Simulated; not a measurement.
Species: Ne+. Configuration: 1s1 2s2 2p5 3d1 (not the ground configuration).

All-electron calculation, non-relativistic Kohn-Sham, PBEsol, spin-polarised, spherical densities, point nucleus; open shells are filled with parallel spins first. Program: a radial shooting solver on a logarithmic mesh with Libxc functionals.

Energy parts (hartree):
part                      energy
total                  -95.23010
kinetic                 94.95641
electron-nucleus      -227.44262
Hartree                 46.69954
exchange-correlation    -9.44344

Orbitals (lengths in bohr, moments of r in powers of bohr; r(max) is where P^2 peaks):
orbital  occ.  eigenvalue (hartree)  r(max)   <1/r>     <r>
1s up       1             -35.51573  0.1006   9.876  0.1529
1s down     0             -33.57395  0.1019   9.707  0.1562
2s up       1              -2.89095  0.6233   1.866  0.7841
2s down     1              -2.72809  0.6382   1.827  0.8043
2p up       3              -2.08166  0.5217   1.814  0.7330
2p down     2              -1.92720  0.5394   1.747  0.7610
3s up       0              -0.45415   2.533  0.4546   2.969
3p up       0              -0.32352   3.010  0.3746   3.512
3d up       1              -0.16763   4.357  0.2391   4.951

The highest occupied level is 3d up at -4.561 eV. The configuration is held as typed, so some empty levels lie below it. The density falls to 0.001 e/bohr^3 at r = 4.22 bohr. Summed over all electrons, <r^2> = 33.22 bohr^2, which gives a Langevin (diamagnetic) susceptibility term of -26.3 x 10^-6 cm^3/mol. The spin density at the nucleus is 312.7 e/bohr^3 (1s 312.0, 2s 0.7), a Fermi contact field of 1.64e+04 T. Spin moment in Bohr magnetons: 3. Virial ratio -V/T = 2.00288. The electron density at the nucleus is 354.8 e/bohr^3.

Time and hardware: the calculation behind this took 0.11 s (wall time) on one thread (processor not recorded).
